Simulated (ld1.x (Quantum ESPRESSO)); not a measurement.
## LDA (PZ) RRKJ dataset for actinium, fully relativistic all-electron reference.

Input for ld1.x (Quantum ESPRESSO) 7.5:

```
&input
   title='Ac', zed=89., rel=2, dft='PZ', iswitch=3,
   config='[Rn] 5f0 6d1 7s1.5 7p0', rel_dist='average',
   nld=7, rlderiv=3.35, eminld=-5.0, emaxld=5.0, deld=0.02
 /
 &inputp
   pseudotype=2, tm=.false., rho0=0.01, lloc=2,
   nlcc=.false.,
   file_pseudopw='Ac.UPF', file_wfcaegen='ae.wfc', file_wfcncgen='nc.wfc', file_beta='beta', file_chi='chi'
 /
4
6S  1  0   2.00   0.00  1.55  1.55  0.0
6P  2  1   6.00   0.00  2.20  2.20  0.0
5F  4  3   0.00   0.00  2.35  2.35  0.0
6D  3  2   1.00   0.00  3.10  3.10  0.0
 &test
   configts(1)='5f0 6s2 6p6 6d1 7s1.5 7p0'
 /
```

Command:

```bash
ld1.x < Ac.in > Ac.out
```

Output (shortened: banner, matrices, multipoles, cross overlaps and the repeated all-electron block are left out):

```
[... start of the log left out ...]

     --------------------- Generating NC pseudopotential ---------------------

      Generating local pot.: lloc=2, j= 1.50, matching radius rcloc =   3.1000

      Generating local pot.: lloc=2, j= 2.50, matching radius rcloc =   3.1000

     Fully relativistic calculation: |psi|^2

     Wfc 6S LC norm =  0.99975565 SC norm =  0.00024429 missing  0.00000006

     Wfc 6P LC norm =  0.99980850 SC norm =  0.00019141 missing  0.00000010

     Wfc 6P LC norm =  0.99985016 SC norm =  0.00014914 missing  0.00000069

     Wfc 5F LC norm =  0.99981794 SC norm =  0.00018200 missing  0.00000006

     Wfc 5F LC norm =  0.99983075 SC norm =  0.00016718 missing  0.00000208

      Wfc   6S  rcut= 1.547  Estimated cut-off energy=       19.21 Ry
      Using 4 Bessel functions for this wfc, rho(0) = 0.010
      This function has    0 nodes for 0 < r <    1.547

      Wfc   6P  rcut= 2.195  Estimated cut-off energy=       37.44 Ry
      This function has    0 nodes for 0 < r <    2.195

      Wfc   6P  rcut= 2.195  Estimated cut-off energy=       36.91 Ry
     l=   1 Node at 0.46596891
      This function has    1 nodes for 0 < r <    2.195

 %%%%%%%%%%%%%%%%%%%%%%%%%%%%%%%%%%%%%%%%%%%%%%%%%%%%%%%%%%%%%%%%%%%%%%%%%%%%%%
     Error in routine compute_phi (1):
     phi has nodes before r_c
 %%%%%%%%%%%%%%%%%%%%%%%%%%%%%%%%%%%%%%%%%%%%%%%%%%%%%%%%%%%%%%%%%%%%%%%%%%%%%%

     stopping ...
```

The run stopped because the RRKJ expansion in Bessel functions gave a pseudo-wave with a node inside its radius.

The run took about 0.24 s on one core of a shared server CPU.
